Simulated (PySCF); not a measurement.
Someone meant to run CCSD/STO-3G (PySCF) on C6H13O (SMILES CC(C)[CH]C(C)O), doublet, at a GFN2-xTB geometry.

PySCF was given this input:
```python
from pyscf import gto, scf, cc

mol = gto.M(
    atom='''
C    -2.13401126   -1.15750947    0.89014235
C    -1.01991769   -0.58716968    0.01233565
C    -1.60292900    0.46154716   -0.96106109
C     0.04985495    0.02042341    0.83743466
C     1.42337374    0.31101235    0.34457205
C     1.96300372   -0.69874433   -0.66265601
O     1.47385920    1.59557992   -0.30265404
H    -2.58626910   -0.37155628    1.49133412
H    -1.73886860   -1.91818758    1.55937170
H    -2.90898146   -1.60755191    0.27401043
H    -0.60014975   -1.39612906   -0.59501737
H    -2.08518019    1.26142492   -0.40337419
H    -0.81171411    0.89063049   -1.56986026
H    -2.33956438   -0.00333957   -1.61238938
H    -0.24573898    0.49972992    1.75916002
H     2.10543560    0.34767732    1.21355023
H     1.37670832   -0.66517776   -1.57580281
H     1.93362914   -1.70003459   -0.24220522
H     2.98969439   -0.44243316   -0.90852479
H     1.04387866    2.24295108    0.26637435
''',
    basis='sto-3g',
    verbose=4,
)

mf = scf.UHF(mol)
mf.kernel()

mycc = cc.CCSD(mf)
mycc.kernel()
print('E(CCSD) = %.10f' % mycc.e_tot)
mf.analyze()
```

It wrote (shortened):

```
Traceback (most recent call last):
  File "input.py", line 3, in <module>
  File "site-packages/pyscf/gto/mole.py", line 119, in M
  File "site-packages/pyscf/gto/mole.py", line 2604, in build
  File "site-packages/pyscf/gto/mole.py", line 2392, in nelec
RuntimeError: Electron number 57 and spin 0 are not consistent
Note mol.spin = 2S = Nalpha - Nbeta, not 2S+1
```

Problem. Why isn't this the intended calculation, and what should change?

Solution. spin was left out for an open shell. The program stops before any SCF cycle: `RuntimeError: Electron number 57 and spin 0 are not consistent`. Mend: spin=1.
```diff
     basis='sto-3g',
+    spin=1,
 )
```
The mended run converges to -306.24412 Eh.
